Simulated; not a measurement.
Reaction (formal exchange of groups at a C–Si bond): `C[SiH](Cl)CN` + `N[SiH3]` → `NC[SiH2]N` + `C[SiH2]Cl`

Isolated molecules relaxed with PBE0-D4/def2-TZVP; ΔE leaves out vibrations. CBS: MP2 limit from def2 TZ/QZ plus the TZ coupled-cluster correction, frozen cores. This one scheme is used for every species. DFT in def2-TZVPP. Each species was taken in one conformer, which may not be the lowest.

`C[SiH](Cl)CN`:

Z-matrix (Å, degrees):
```
C
Si 1 1.859
H 1 1.092 2 111.0
H 1 1.092 2 110.7 3 120.2
H 1 1.094 2 110.3 3 -120.1
Cl 2 2.075 1 108.7 3 -60.2
C 2 1.873 1 112.0 3 57.8
H 2 1.483 1 111.5 3 -177.0
N 7 1.455 2 111.1 1 -175.4
H 7 1.103 2 108.6 1 -47.7
H 7 1.098 2 106.0 1 66.2
H 9 1.012 7 110.7 2 58.5
H 9 1.012 7 111.4 2 177.9
```

`N[SiH3]`:

Cartesian coordinates in Å:
```
N 0.181 0.672 -0.808
Si -0.128 -0.492 0.420
H 1.118 1.016 -0.945
H -0.494 1.399 -0.987
H 0.872 -1.582 0.278
H -0.047 0.005 1.827
H -1.502 -1.018 0.216
```

`NC[SiH2]N`:

Z-matrix (Å, degrees):
```
C
Si 1 1.879
N 1 1.465 2 108.4
H 1 1.101 2 111.2 3 -127.1
H 1 1.095 2 106.9 3 116.8
N 2 1.717 1 106.2 3 -58.5
H 2 1.500 1 107.4 3 65.2
H 2 1.489 1 112.0 3 -177.9
H 3 1.012 1 111.3 2 174.2
H 3 1.013 1 110.5 2 -67.3
H 6 1.007 2 121.3 1 -179.0
H 6 1.010 2 115.6 1 41.2
```

`C[SiH2]Cl`:

Cartesian coordinates in Å:
```
C -0.065 0.634 -0.784
Si -0.085 -0.542 0.652
Cl 1.844 -0.874 1.303
H -1.085 0.813 -1.135
H 0.517 0.225 -1.612
H 0.372 1.592 -0.495
H -0.652 -1.858 0.271
H -0.846 0.011 1.799
```

```
         level  ΔE (eV)
        PBE-D4     0.03
MP2/def2-TZVPP     0.03
```

Q: What does CCSD(T)/CBS give? (Estimate.)

A: Computed: +0.03 eV. The listed levels differ from it by 0.00, 0.00 eV.

Largest T1 diagnostic among the species: 0.009.

CCSD(T)/CBS has its own doubt, a few kJ/mol and more with outer-core shells, so smaller differences from it don't rank the levels.

Wall times of runs on species here (7 to 13 atoms): PBE-D4/def2-TZVPP single point (4 runs), 0.65 to 2.7 s each; PBE0-D4/def2-TZVPP single point (4 runs), 0.6 to 3.3 s each; PBE0-D4/def2-TZVP relaxation (4 runs), 4 to 26 s each; PBE0-D4/def2-TZVP vibrational analysis (2 runs), 15 to 74 s each; CCSD(T)/def2-TZVPP single point (4 runs), 3.6 s to 3.6 min each. They ran on 2 to 4 threads of Arm Neoverse V2 (where recorded). Some hosts were shared with other jobs. The program was a development build.
